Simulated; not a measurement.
A made-up structure of CH5BOSi, singlet:

B1  (-0.299, -0.803, 0.630)
C2  (0.832, 0.736, 0.002)
O3  (1.333, -0.401, 0.625)
Si4  (-0.237, 0.560, -1.010)
H5  (-1.089, 1.605, -1.455)
H6  (1.109, 1.659, 0.516)
H7  (-0.539, -1.889, 0.336)
H8  (-0.252, -0.711, -1.643)
H9  (-0.790, -0.536, 1.635)
(Å)

It is relaxed with PBE-D4/def2-SVP and then PBE0-D4/def2-TZVP. Atoms count as bonded within 1.22 times the sum of their covalent radii (H–H: 0.88 Å). The end point is not checked to be a true minimum.

**Question.** Does its bonding change? (A judgement: the text doesn't fix the answer.)

**Answer.** The calculation gives: Yes. Formed: B1–C2, Si4–H7; broken: B1–Si4, B1–H7.

Where it ends: The first stage lowers the energy by 4.25 eV in 28 steps. It ends as CH₅BOSi ([SiH3][CH]1[BH][O]1):
```xyz
9
angstrom
B 0.3008 -0.2695 1.6316
C 0.4941 0.4214 0.2962
O 1.2505 -0.7786 0.8605
Si -0.5227 0.0675 -1.2290
H -1.3520 1.2683 -1.5160
H 1.1309 1.3062 0.2738
H -1.4049 -1.1007 -0.9746
H 0.3366 -0.2194 -2.4078
H -0.1645 -0.4757 2.6999
```

Labels in which every atom is bracketed show which atoms are joined, not bond orders.

For scale, one of the runs: PBE0-D4/def2-TZVP relaxation, 160 basis functions, launched by `dft run in.yaml --threads 2 --pin off --events-out ev --progress --plain --max-ram 4352MiB`. The run took about 24 s on 2 CPU threads of an AMD EPYC 7R43 (shared host).
